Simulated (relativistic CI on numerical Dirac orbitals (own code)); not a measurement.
**Sensitivity of the levels of Bk⁸²⁺ to α and to the nuclear radius**

These numbers are calculated, not measured: Dirac-Coulomb-Breit CI, orbitals from a KLI potential per configuration, derivatives by finite differences, unscaled Slater integrals, QED left out (own radial code, finite nucleus).

CI space (outside the closed core [Ne]): 3s2.3p3, 3s2.3p2.3d, 3s.3p4, 3s2.3p.3d2, 3p5, 3s.3p3.3d, 3p3.3d2, 3s.3p2.3d2. Levels of other configurations are missing.

With x = (α/α₀)² − 1 an excitation energy changes as ω = ω₀ + qx; K = 2q/ω₀ is the relative enhancement. Terms are leading LS components, so labels can repeat. The field-shift factor is F = δν/δ⟨r²⟩ for the transition from the lowest level.

Lowest level 3s2.3p3 2P°_3/2.

| Level | ω₀ (cm⁻¹) | q (cm⁻¹) | K | F (GHz/fm²) |
| --- | --- | --- | --- | --- |
| 3s2.3p2.3d 2D_3/2 | 2666570 | 259100 | 0.194 | 204 |
| 3s2.3p2.3d 2D_5/2 | 5107479 | 2.658e+06 | 1.04 | 397 |
| 3s2.3p3 4S°_3/2 | 10818983 | 1.614e+07 | 2.98 | -10600 |
| 3s2.3p3 2D°_5/2 | 10941977 | 1.612e+07 | 2.95 | -10600 |
| 3s2.3p3 2P°_1/2 | 11124533 | 1.615e+07 | 2.9 | -10600 |
| 3s.3p4 4P_5/2 | 13141506 | 1.7e+07 | 2.59 | -72300 |
| 3s2.3p2.3d 4F_3/2 | 13356406 | 1.659e+07 | 2.48 | -31800 |
| 3s2.3p2.3d 4F_5/2 | 13432799 | 1.636e+07 | 2.44 | -12000 |
| 3s2.3p2.3d 4D_1/2 | 13447100 | 1.66e+07 | 2.47 | -32200 |
| 3s2.3p2.3d 4D_1/2 | 13505657 | 1.669e+07 | 2.47 | -39800 |
| 3s2.3p2.3d 2D_3/2 | 13527691 | 1.655e+07 | 2.45 | -28800 |
| 3s2.3p2.3d 2G_7/2 | 13563588 | 1.633e+07 | 2.41 | -10300 |
| 3s2.3p2.3d 2D_5/2 | 13949719 | 1.65e+07 | 2.37 | -13900 |
| 3s2.3p2.3d 2P_1/2 | 14128185 | 1.668e+07 | 2.36 | -26500 |
| 3s.3p4 2P_3/2 | 14200475 | 1.681e+07 | 2.37 | -38300 |
| 3s2.3p2.3d 4D_7/2 | 15707997 | 1.875e+07 | 2.39 | -10100 |
| 3s.3p3.3d 4D°_5/2 | 15764384 | 1.729e+07 | 2.19 | -75900 |
| 3s.3p3.3d 4D°_3/2 | 15783894 | 1.728e+07 | 2.19 | -75400 |
| 3s.3p3.3d 4P°_1/2 | 15821420 | 1.732e+07 | 2.19 | -77200 |
| 3s2.3p2.3d 2G_9/2 | 15848743 | 1.873e+07 | 2.36 | -10100 |
| 3s2.3p2.3d 2P_3/2 | 15871393 | 1.877e+07 | 2.37 | -10500 |
| 3s.3p3.3d 2F°_7/2 | 15899637 | 1.732e+07 | 2.18 | -77700 |
| 3s2.3p2.3d 2F_5/2 | 15911830 | 1.878e+07 | 2.36 | -10200 |

At this charge energies of transitions that change n are usually good to better than 1 %, and those within a shell (Δn = 0) to a few per cent.
